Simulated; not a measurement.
All-electron atom: the lanthanum ion La2+ in [Kr] 4d10 5s2 5p5 5d2 (not the ground configuration).

Method: non-relativistic Kohn-Sham, TASK exchange with Perdew-Wang LDA correlation, spin-polarised, spherical densities, point nucleus; open shells are filled with parallel spins first (spin-orbit coupling, left out, can overturn this in heavy ions); meta-GGA in the generalised Kohn-Sham scheme; relativity is left out, which matters for an element this heavy; computed with a radial shooting solver on a logarithmic mesh with Libxc functionals.

Energy parts (eV):
part                      energy
total                 -223702.73
kinetic                223596.52
electron-nucleus      -528649.85
Hartree                 86657.56
exchange-correlation    -5306.96

Orbitals (lengths in bohr, moments of r in powers of bohr; <r^-3> diverges for s and p1/2):
| orbital | occ. | eigenvalue (eV) | <r^4> | <r^2> | <1/r> | <r^-3> |
|---|---|---|---|---|---|---|
| 1s up | 1 | -37000.02 | 2.288e-06 | 0.0009513 | 56.43 | - |
| 1s down | 1 | -36999.94 | 2.288e-06 | 0.0009513 | 56.43 | - |
| 2s up | 1 | -5763.688 | 0.0003988 | 0.01535 | 13.02 | - |
| 2s down | 1 | -5763.511 | 0.0003988 | 0.01535 | 13.02 | - |
| 2p up | 3 | -5443.902 | 0.0002573 | 0.01148 | 13.03 | 6171 |
| 2p down | 3 | -5443.725 | 0.0002573 | 0.01148 | 13.03 | 6171 |
| 3s up | 1 | -1251.955 | 0.01588 | 0.1026 | 4.825 | - |
| 3s down | 1 | -1251.827 | 0.01587 | 0.1026 | 4.825 | - |
| 3p up | 3 | -1114.428 | 0.01491 | 0.09721 | 4.753 | 1205 |
| 3p down | 3 | -1114.280 | 0.01491 | 0.09719 | 4.754 | 1205 |
| 3d up | 5 | -857.8698 | 0.01151 | 0.07996 | 4.627 | 198.9 |
| 3d down | 5 | -857.6827 | 0.01150 | 0.07996 | 4.627 | 198.9 |
| 4s up | 1 | -267.3089 | 0.4087 | 0.5298 | 2.028 | - |
| 4s down | 1 | -267.0362 | 0.4093 | 0.5303 | 2.027 | - |
| 4p up | 3 | -215.7710 | 0.4831 | 0.5678 | 1.936 | 256.5 |
| 4p down | 3 | -215.4954 | 0.4830 | 0.5681 | 1.935 | 256.1 |
| 4d up | 5 | -125.3027 | 0.7500 | 0.6773 | 1.730 | 35.02 |
| 4d down | 5 | -124.9512 | 0.7421 | 0.6749 | 1.731 | 35.05 |
| 5s up | 1 | -52.5419 | 13.18 | 3.006 | 0.8034 | - |
| 5s down | 1 | -50.3652 | 12.60 | 2.939 | 0.8163 | - |
| 5p up | 3 | -38.1305 | 20.28 | 3.694 | 0.7192 | 38.73 |
| 5p down | 2 | -35.4545 | 19.14 | 3.582 | 0.7344 | 41.08 |
| 5d up | 2 | -16.5397 | 64.81 | 6.364 | 0.5453 | 3.639 |

The highest occupied level is 5d up at -16.540 eV. Summed over all electrons, <r^2> = 49.84 bohr^2, which gives a Langevin (diamagnetic) susceptibility term of -39.5 x 10^-6 cm^3/mol.

Run on one thread of a shared host, so times are rough (Arm Neoverse N1): 0.28 s of CPU time, 0.28 s wall, 11 iterations on 2587 mesh points.

Empty levels of this run are not shown, since the potential may be unsettled where no density lies.
